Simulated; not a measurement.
Caution: the highest occupied level lies above zero: the isolated polyanion is unbound against loss of an electron, or held by its Coulomb barrier alone, so the level follows the basis.  The multiplicity was assumed; other spin states weren't computed. def2 core potentials replace the inner electrons of Mo. The geometry has D3d symmetry (within 0.05 Å) and had no frequency check at the DFT level, so a distortion to lower symmetry isn't ruled out.

B3LYP has the VWN-RPA correlation part, as in Gaussian. 

Cartesian coordinates (Å):
```xyz
37

Cr     0.0000     0.0000    -0.0001
Mo     3.4341     0.0035     0.0044
Mo     1.7140     2.9759     0.0022
Mo    -1.7202     2.9723    -0.0044
Mo    -3.4342    -0.0035    -0.0043
Mo    -1.7140    -2.9758    -0.0022
Mo     1.7202    -2.9724     0.0043
O      1.4499     0.8398     1.0577
O      2.8456     1.6461    -0.8324
H      1.3916     0.8051     2.0285
O      4.4668     0.5700     1.2573
O      4.4697    -0.5617    -1.2467
O      0.0005     1.6764    -1.0566
O     -0.0049     3.2867     0.8349
H      0.0040     1.6093    -2.0274
O      2.7180     3.5893     1.2564
O      1.7428     4.1544    -1.2497
O     -1.4542     0.8378     1.0534
O     -2.8467     1.6397    -0.8410
H     -1.3966     0.8067     2.0243
O     -2.7297     3.5856     1.2453
O     -1.7461     4.1494    -1.2578
O     -1.4500    -0.8398    -1.0578
O     -2.8455    -1.6460     0.8325
H     -1.3916    -0.8055    -2.0285
O     -4.4697     0.5617     1.2468
O     -4.4670    -0.5701    -1.2571
O     -0.0005    -1.6764     1.0565
O      0.0049    -3.2867    -0.8350
H     -0.0042    -1.6092     2.0272
O     -1.7427    -4.1543     1.2498
O     -2.7181    -3.5893    -1.2563
O      1.4543    -0.8377    -1.0535
O      2.8466    -1.6398     0.8410
H      1.3971    -0.8062    -2.0244
O      1.7461    -4.1496     1.2576
O      2.7298    -3.5857    -1.2454
```
Charge -3, spin multiplicity 4.

What charge on the central atom (Mulliken), total energy and highest occupied spin orbital does the program with B3LYP-D3(BJ)/def2-SVP // PBE-D3(BJ)/def2-SVP give?


| Quantity | Value |
|---|---|
| charge on the central atom (Mulliken) | 0.72 e |
| total energy | -88786.82 eV |
| highest occupied spin orbital | 0.33 eV |
